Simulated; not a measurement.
Input:

Input:
```yaml
crystal:
  periodic: [false, false, false]
  atoms:
    - {symbol: B, position_ang: [0.03154051, 0.00000000, -0.86289106]}
    - {symbol: N, position_ang: [-0.04724772, 0.00000000, 0.41798935]}
    - {symbol: H, position_ang: [0.17303150, 0.00000000, 1.38852984]}
basis:
  gaussian:
    orbitals: aug-cc-pVDZ
total_charge: -1
magnetization: {spin_polarized: false}
correlation: {method: ccsd_t, electrons: outside_noble_gas}
output: {forces: true}
```

Question: Which total energy does the run end on?

Answer: -79.97525 Eh (CCSD(T)/aug-cc-pVDZ). The basis has 55 functions.
